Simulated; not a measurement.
Molecular dynamics of H₆C₂O

The input (input.yaml):

```yaml
crystal:
  lattice:
    - [7.293633, 0.0, 0.0]
    - [0.0, 7.293633, 0.0]
    - [0.0, 0.0, 7.293633]
  atoms:
    - { symbol: C, position: [0.34350865, 0.85902313, 0.09777547] }
    - { symbol: C, position: [0.22582289, 0.72359298, -0.01001262] }
    - { symbol: O, position: [0.1711091, 0.57791141, 0.11235613] }
    - { symbol: H, position: [0.12267977, 0.472799, 0.0419137] }
    - { symbol: H, position: [0.10252546, 0.79308631, -0.0649682] }
    - { symbol: H, position: [0.30248225, 0.66740708, -0.12917463] }
    - { symbol: H, position: [0.37963727, 0.97943447, 0.01297585] }
    - { symbol: H, position: [0.2721225, 0.90439105, 0.22294913] }
    - { symbol: H, position: [0.47332439, 0.79516004, 0.13966876] }
    - { symbol: C, position: [0.77516635, 0.25977115, 0.82050955] }
    - { symbol: C, position: [0.93520233, 0.13705536, 0.87209126] }
    - { symbol: O, position: [1.05865744, 0.2403683, 0.98671365] }
    - { symbol: H, position: [1.15201726, 0.15714535, 1.0324065] }
    - { symbol: H, position: [0.88487441, 0.01540352, 0.9479144] }
    - { symbol: H, position: [1.00882676, 0.08654377, 0.74999565] }
    - { symbol: H, position: [0.68835496, 0.19302413, 0.71730405] }
    - { symbol: H, position: [0.68997872, 0.29158581, 0.94078922] }
    - { symbol: H, position: [0.82466261, 0.39025034, 0.76269823] }
    - { symbol: C, position: [0.70590386, 0.57498993, 0.37413125] }
    - { symbol: C, position: [0.58761976, 0.43984189, 0.26516762] }
    - { symbol: O, position: [0.41538425, 0.40891216, 0.34969416] }
    - { symbol: H, position: [0.32355795, 0.47877929, 0.27939739] }
    - { symbol: H, position: [0.56904352, 0.49141409, 0.12342966] }
    - { symbol: H, position: [0.65958682, 0.30725021, 0.25453792] }
    - { symbol: H, position: [0.84235881, 0.58638074, 0.30933463] }
    - { symbol: H, position: [0.64063412, 0.71073299, 0.37943467] }
    - { symbol: H, position: [0.72246361, 0.52505202, 0.51558564] }
    - { symbol: C, position: [1.02841034, 0.20248259, 0.39404327] }
    - { symbol: C, position: [0.92568023, 0.02351387, 0.37216978] }
    - { symbol: O, position: [1.00924559, -0.11049087, 0.48933747] }
    - { symbol: H, position: [0.94876803, -0.22708395, 0.46684367] }
    - { symbol: H, position: [0.77869146, 0.04120585, 0.40728081] }
    - { symbol: H, position: [0.93092503, -0.02289449, 0.22773556] }
    - { symbol: H, position: [0.98330121, 0.30179011, 0.29093737] }
    - { symbol: H, position: [1.00608918, 0.26255149, 0.53000609] }
    - { symbol: H, position: [1.1769336, 0.18212775, 0.37728682] }
basis:
  ecutwfc: 420.0
kpoints:
  mp_grid: { grid: [1, 1, 1] }
hamiltonian:
  xc: pbe
  dispersion: d3bj
scf:
  occupations: { method: fermi_dirac, width: 0.05 }
  lower_state_search: "off"
md:
  timestep: 0.75
  n_steps: 260
  ensemble: nvt_langevin
  temperature: 1000.0
  initial_velocities: maxwell_boltzmann
  seed: 55422
  friction: 0.02
  masses: [{ species: H, mass: 2.014 }]
```

Launched with:

```bash
$ dft run input.yaml --threads 1 --pin off --max-ram 3072MiB --backend cpu --events-out ev --progress --plain --runs-dir out
```

It starts from a partly relaxed structure (largest force component 0.22 eV/Å).

Output, in part (step lines):

```
md step     0: t =     0.00 fs  T =   972.2 K  F+E_penalty+E_count = -4662.76563760 eV  E_kin = 4.524100 eV  (9 SCF iters)
[... lines left out ...]
```

The steps, from the saved trajectory:

```json
{"time (fs)": "0.0", "T (K)": "972", "potential energy less start (eV)": "0.000"}
{"time (fs)": "6.0", "T (K)": "509", "potential energy less start (eV)": "2.187"}
{"time (fs)": "12.0", "T (K)": "562", "potential energy less start (eV)": "2.786"}
{"time (fs)": "18.0", "T (K)": "644", "potential energy less start (eV)": "2.353"}
{"time (fs)": "24.0", "T (K)": "598", "potential energy less start (eV)": "2.571"}
{"time (fs)": "30.0", "T (K)": "632", "potential energy less start (eV)": "2.469"}
{"time (fs)": "36.0", "T (K)": "619", "potential energy less start (eV)": "2.817"}
{"time (fs)": "42.0", "T (K)": "641", "potential energy less start (eV)": "2.588"}
{"time (fs)": "48.0", "T (K)": "567", "potential energy less start (eV)": "2.960"}
{"time (fs)": "54.0", "T (K)": "703", "potential energy less start (eV)": "3.000"}
{"time (fs)": "60.0", "T (K)": "874", "potential energy less start (eV)": "2.656"}
{"time (fs)": "66.0", "T (K)": "849", "potential energy less start (eV)": "3.378"}
{"time (fs)": "72.0", "T (K)": "641", "potential energy less start (eV)": "4.431"}
{"time (fs)": "78.0", "T (K)": "825", "potential energy less start (eV)": "3.679"}
{"time (fs)": "84.0", "T (K)": "829", "potential energy less start (eV)": "3.617"}
{"time (fs)": "90.0", "T (K)": "845", "potential energy less start (eV)": "3.509"}
{"time (fs)": "96.0", "T (K)": "838", "potential energy less start (eV)": "3.923"}
{"time (fs)": "102.0", "T (K)": "896", "potential energy less start (eV)": "3.489"}
{"time (fs)": "108.0", "T (K)": "921", "potential energy less start (eV)": "3.962"}
{"time (fs)": "114.0", "T (K)": "929", "potential energy less start (eV)": "3.863"}
{"time (fs)": "120.0", "T (K)": "1047", "potential energy less start (eV)": "3.606"}
{"time (fs)": "126.0", "T (K)": "934", "potential energy less start (eV)": "4.177"}
{"time (fs)": "132.0", "T (K)": "1149", "potential energy less start (eV)": "3.935"}
{"time (fs)": "138.0", "T (K)": "1014", "potential energy less start (eV)": "4.079"}
{"time (fs)": "144.0", "T (K)": "1033", "potential energy less start (eV)": "3.738"}
{"time (fs)": "150.0", "T (K)": "1038", "potential energy less start (eV)": "4.015"}
{"time (fs)": "156.0", "T (K)": "1077", "potential energy less start (eV)": "3.740"}
{"time (fs)": "162.0", "T (K)": "961", "potential energy less start (eV)": "3.188"}
{"time (fs)": "168.0", "T (K)": "774", "potential energy less start (eV)": "3.713"}
{"time (fs)": "174.0", "T (K)": "964", "potential energy less start (eV)": "2.518"}
{"time (fs)": "180.0", "T (K)": "774", "potential energy less start (eV)": "3.763"}
{"time (fs)": "186.0", "T (K)": "795", "potential energy less start (eV)": "4.181"}
{"time (fs)": "192.0", "T (K)": "953", "potential energy less start (eV)": "3.438"}
```

The run went to its last step. A run of 0.2 ps of so small a system gives no equilibrium averages. Limits of this set-up: coarse k mesh.

Mean squared displacements from the first frame to the last, about the centre of mass: C 0.49 Å², O 1.52 Å², H 1.57 Å².

Last frame:

```xyz
36
Lattice="7.2936 0.0000 0.0000 0.0000 7.2936 0.0000 0.0000 0.0000 7.2936" Properties=species:S:1:pos:R:3
C 2.900 6.614 0.284
C 1.932 5.728 -0.375
O 2.596 4.397 -0.646
H 2.070 3.822 -1.266
H 1.126 5.406 0.419
H 1.527 6.174 -1.294
H 2.379 7.169 1.064
H 3.703 6.068 0.750
H 3.345 7.376 -0.490
C 6.056 2.586 5.509
C 7.107 1.461 5.585
O 8.314 2.255 6.206
H 8.761 1.695 6.894
H 6.657 0.757 6.325
H 7.538 0.903 4.809
H 5.221 1.916 5.956
H 6.382 3.484 5.998
H 5.647 2.920 4.452
C 4.594 4.642 3.129
C 3.766 3.421 2.662
O 2.310 3.635 3.128
H 1.761 3.593 2.314
H 3.730 3.311 1.498
H 4.209 2.657 3.299
H 5.799 4.660 2.850
H 4.254 5.693 2.801
H 4.486 4.853 4.320
C 7.316 1.465 2.043
C 6.641 0.147 2.453
O 7.584 -0.922 2.238
H 7.972 -1.145 3.082
H 6.114 0.249 3.457
H 5.904 0.051 1.650
H 6.666 2.260 1.832
H 8.003 1.735 2.822
H 7.847 1.224 1.188
```

The run took 9.7 min on 1 thread of Arm Neoverse V1 (shared host), peak memory 0.45 GiB.
